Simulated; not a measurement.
Bi XIX, 65 electrons, occupied as [Kr] 4d10 4f14 5s2 5p3.

All-electron calculation, Dirac Kohn-Sham, PBE, spin-unpolarised, spherical densities, finite nucleus; open shells fill j = l - 1/2 first; Fermi nuclear charge, rms radius 5.5211 fm. Program: a radial shooting solver on a logarithmic mesh with Libxc functionals.

Energy parts (eV):
part                       energy
total                  -583971.06
kinetic                 682627.98
electron-nucleus      -1454019.96
Hartree                 197862.20
exchange-correlation    -10441.28

Orbitals (lengths in bohr, moments of r in powers of bohr; <r^-3> diverges for s and p1/2; r(max) is where P^2 peaks):
1s1/2: occ. 2; eigenvalue (eV) -90858.18; r(max) 0.009661; <1/r> 103.2
2s1/2: occ. 2; eigenvalue (eV) -16641.98; r(max) 0.05642; <1/r> 25.58
2p1/2: occ. 2; eigenvalue (eV) -16013.77; r(max) 0.04118; <1/r> 25.54
2p3/2: occ. 4; eigenvalue (eV) -13693.62; r(max) 0.04901; <r^-3> 24420; <1/r> 20.25
3s1/2: occ. 2; eigenvalue (eV) -4314.478; r(max) 0.1587; <1/r> 9.382
3p1/2: occ. 2; eigenvalue (eV) -4028.976; r(max) 0.1477; <1/r> 9.297
3p3/2: occ. 4; eigenvalue (eV) -3508.786; r(max) 0.1635; <r^-3> 5805; <1/r> 7.909
3d3/2: occ. 4; eigenvalue (eV) -3038.683; r(max) 0.1268; <r^-3> 1021; <1/r> 7.811
3d5/2: occ. 6; eigenvalue (eV) -2928.240; r(max) 0.1311; <r^-3> 829.0; <1/r> 7.505
4s1/2: occ. 2; eigenvalue (eV) -1286.876; r(max) 0.3558; <1/r> 4.001
4p1/2: occ. 2; eigenvalue (eV) -1162.120; r(max) 0.3530; <1/r> 3.894
4p3/2: occ. 4; eigenvalue (eV) -1032.874; r(max) 0.3846; <r^-3> 1452; <1/r> 3.418
4d3/2: occ. 4; eigenvalue (eV) -829.0930; r(max) 0.3749; <r^-3> 233.9; <1/r> 3.230
4d5/2: occ. 6; eigenvalue (eV) -804.7457; r(max) 0.3843; <r^-3> 185.6; <1/r> 3.125
4f5/2: occ. 6; eigenvalue (eV) -539.4433; r(max) 0.3367; <r^-3> 42.43; <1/r> 2.824
4f7/2: occ. 8; eigenvalue (eV) -533.6783; r(max) 0.3409; <r^-3> 40.23; <1/r> 2.785
5s1/2: occ. 2; eigenvalue (eV) -515.1655; r(max) 0.7454; <1/r> 1.815
5p1/2: occ. 2; eigenvalue (eV) -467.4886; r(max) 0.7696; <1/r> 1.729
5p3/2: occ. 1; eigenvalue (eV) -434.8379; r(max) 0.8287; <r^-3> 375.6; <1/r> 1.578
5d3/2: occ. 0; eigenvalue (eV) -360.1611; r(max) 0.8902; <r^-3> 55.79; <1/r> 1.430
5d5/2: occ. 0; eigenvalue (eV) -354.3497; r(max) 0.9076; <r^-3> 44.91; <1/r> 1.401
6s1/2: occ. 0; eigenvalue (eV) -280.4339; r(max) 1.378; <1/r> 1.025

The highest occupied level is 5p3/2 at -434.84 eV. For comparison, the ionisation energy in NIST's Atomic Spectra Database is 464 eV (theoretical). In exact Kohn-Sham theory the highest level is minus the ionisation energy, but local and semilocal functionals leave it too shallow, through self-interaction and a potential that decays too fast; potentials with the right tail come closer. The electron density at the nucleus is 2.97e+06 e/bohr^3. The density falls to 0.001 e/bohr^3 at r = 1.78 bohr. Summed over all electrons, <r^2> = 10.65 bohr^2, which gives a Langevin (diamagnetic) susceptibility term of -8.43 x 10^-6 cm^3/mol.

Beside tabulated values, note that spin-unpolarised runs miss the spin-polarisation part of the exchange energy of open shells.

The calculation behind this took 0.17 s of wall time on one thread (processor not recorded).
